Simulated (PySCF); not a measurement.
Level of theory: B3LYP-D3(BJ)/def2-TZVP // B3LYP-D3(BJ)/def2-SVP (PySCF 2.14.0). Isolated molecules, 0 K electronic values unless said otherwise. One relaxed conformer stands for a flexible species; it need not be the lowest. B3LYP has the VWN-RPA correlation part, as in Gaussian. Delta-SCF ions had no search for a lower state. 

Reference species (SMILES): `C[C@H](C(F)(F)F)CC[SiH3]` (C–C–C–C torsion -64°, C–C–C–Si torsion -177°) (neutral, multiplicity 1).

| Item | Value |
|---|---|
| vertical ionisation energy (Delta-SCF) | 10.62 eV |
| HOMO | -8.60 eV |
| HOMO–LUMO gap | 8.81 eV |

After one change: the vertical ionisation energy (Delta-SCF) falls by 0.13 eV; the HOMO rises by 0.12 eV; the HOMO–LUMO gap rises by 0.05 eV.

Question: What was changed between the two runs? The new species is one of these.
A. `CCC[C@@H]([SiH3])C(F)(F)F` (C–C–C–C torsion 176°, C–C–C–Si torsion 59°)
B. `CC[C@@](C)([SiH3])C(F)(F)F` (C–C–C–Si torsion 56°)
C. `CC[C@@H](C[SiH3])C(F)(F)F` (C–C–C–C torsion 173°, C–C–C–Si torsion -63°)
D. `C[C@@H]([SiH3])CCC(F)(F)F` (Si–C–C–C torsion -63°, C–C–C–C torsion -176°)

Answer: B, `CC[C@@](C)([SiH3])C(F)(F)F` (C–C–C–Si torsion 56°)
